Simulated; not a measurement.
All-electron atom: Ba13+ in [Ar] 3d10 4s1 4p6 4d8 (not the ground configuration).

All-electron calculation, non-relativistic Kohn-Sham, PBE, spin-polarised, spherical densities, point nucleus; open shells are filled with parallel spins first (spin-orbit coupling, left out, can overturn this in heavy ions); relativity is left out, which matters for an element this heavy. Program: a radial shooting solver on a logarithmic mesh with Libxc functionals.

Energy parts (hartree):
| part | energy |
|---|---|
| total | -7825.6244 |
| kinetic | 7823.3792 |
| electron-nucleus | -18143.8805 |
| Hartree | 2677.5878 |
| exchange-correlation | -182.7109 |

Orbitals (lengths in bohr, moments of r in powers of bohr; <r^-3> diverges for s and p1/2; r(90%) holds 90 % of the orbital's charge):
| orbital | occ. | eigenvalue (hartree) | <1/r> | <r> | <r^-3> | r(90%) |
|---|---|---|---|---|---|---|
| 1s up | 1 | -1316.448 | 55.47 | 0.02713 | - | 0.0482 |
| 1s down | 1 | -1316.431 | 55.47 | 0.02713 | - | 0.0482 |
| 2s up | 1 | -210.2717 | 12.78 | 0.1164 | - | 0.179 |
| 2s down | 1 | -210.2211 | 12.78 | 0.1164 | - | 0.179 |
| 2p up | 3 | -198.9470 | 12.79 | 0.09898 | 5840 | 0.160 |
| 2p down | 3 | -198.9058 | 12.80 | 0.09897 | 5841 | 0.160 |
| 3s up | 1 | -51.42581 | 4.721 | 0.3057 | - | 0.447 |
| 3s down | 1 | -51.39212 | 4.722 | 0.3056 | - | 0.447 |
| 3p up | 3 | -46.58807 | 4.651 | 0.2957 | 1129 | 0.442 |
| 3p down | 3 | -46.55183 | 4.652 | 0.2955 | 1129 | 0.442 |
| 3d up | 5 | -37.60047 | 4.530 | 0.2661 | 186.7 | 0.416 |
| 3d down | 5 | -37.55394 | 4.530 | 0.2660 | 186.7 | 0.415 |
| 4s up | 1 | -16.73654 | 2.039 | 0.6821 | - | 0.972 |
| 4s down | 0 | -16.57082 | 2.036 | 0.6830 | - | 0.974 |
| 4p up | 3 | -14.91892 | 1.958 | 0.6986 | 257.2 | 1.01 |
| 4p down | 3 | -14.75642 | 1.954 | 0.6999 | 256.4 | 1.01 |
| 4d up | 5 | -11.72334 | 1.790 | 0.7344 | 36.95 | 1.08 |
| 4d down | 3 | -11.56872 | 1.785 | 0.7368 | 36.78 | 1.09 |

The highest occupied level is 4d down at -314.80 eV. The configuration is held as typed, so some empty levels lie below it. Summed over all electrons, <r^2> = 10.55 bohr^2, which gives a Langevin (diamagnetic) susceptibility term of -8.36 x 10^-6 cm^3/mol. Virial ratio -V/T = 2.00029. The electron density at the nucleus is 1.24e+05 e/bohr^3. The spin density at the nucleus is 282.7 e/bohr^3 (1s 0.8, 2s -0.6, 3s -0.1, 4s 282.6). Spin moment in Bohr magnetons: 3. The density falls to 0.001 e/bohr^3 at r = 1.88 bohr.

The run behind this took 0.12 s of wall time on one thread (processor not recorded).
